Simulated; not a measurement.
Values are calculated unless marked as measured or tabulated.
Mean orbital radii <r> (bohr) of the hassium ion Hs2+, [Rn] 5f14 6d5 7s1, at several levels of relativity; Dirac values are averaged over j with weights 2j + 1. Spin-unpolarised spherical Kohn-Sham, PBEsol, point nucleus unless stated (finite: rms radius 5.9666 fm), a radial shooting solver on a logarithmic mesh with Libxc functionals. A level marked "c x" has the speed of light scaled by that factor and shares open shells by 2j + 1; other Dirac levels either fill j = l - 1/2 first or share by 2j + 1.

4s: non-rel. 0.2971; scalar-rel. 0.2442; Dirac, 2j+1 shares 0.2439; Dirac, low j first 0.2439; change of magnitude, last against first (%) -17.89
4p: non-rel. 0.2942; scalar-rel. 0.2721; Dirac, 2j+1 shares 0.2683; Dirac, low j first 0.2683; change of magnitude, last against first (%) -8.80
4d: non-rel. 0.2857; scalar-rel. 0.2809; Dirac, 2j+1 shares 0.2811; Dirac, low j first 0.2811; change of magnitude, last against first (%) -1.63
4f: non-rel. 0.2646; scalar-rel. 0.2680; Dirac, 2j+1 shares 0.2686; Dirac, low j first 0.2686; change of magnitude, last against first (%) +1.50
5s: non-rel. 0.5868; scalar-rel. 0.4859; Dirac, 2j+1 shares 0.4867; Dirac, low j first 0.4867; change of magnitude, last against first (%) -17.06
5p: non-rel. 0.6026; scalar-rel. 0.5601; Dirac, 2j+1 shares 0.5542; Dirac, low j first 0.5542; change of magnitude, last against first (%) -8.02
5d: non-rel. 0.6419; scalar-rel. 0.6369; Dirac, 2j+1 shares 0.6386; Dirac, low j first 0.6386; change of magnitude, last against first (%) -0.52
6s: non-rel. 1.265; scalar-rel. 1.020; Dirac, 2j+1 shares 1.024; Dirac, low j first 1.025; change of magnitude, last against first (%) -18.96
5f: non-rel. 0.7620; scalar-rel. 0.8009; Dirac, 2j+1 shares 0.8049; Dirac, low j first 0.8055; change of magnitude, last against first (%) +5.72
6p: non-rel. 1.384; scalar-rel. 1.287; Dirac, 2j+1 shares 1.274; Dirac, low j first 1.276; change of magnitude, last against first (%) -7.80
6d: non-rel. 1.820; scalar-rel. 1.887; Dirac, 2j+1 shares 1.895; Dirac, low j first 1.909; change of magnitude, last against first (%) +4.89
7s: non-rel. 3.053; scalar-rel. 2.478; Dirac, 2j+1 shares 2.484; Dirac, low j first 2.496; change of magnitude, last against first (%) -18.24

Time and hardware: 4 timed runs behind this needed 0.16 to 0.26 s of wall time each, on one thread (processor not recorded).
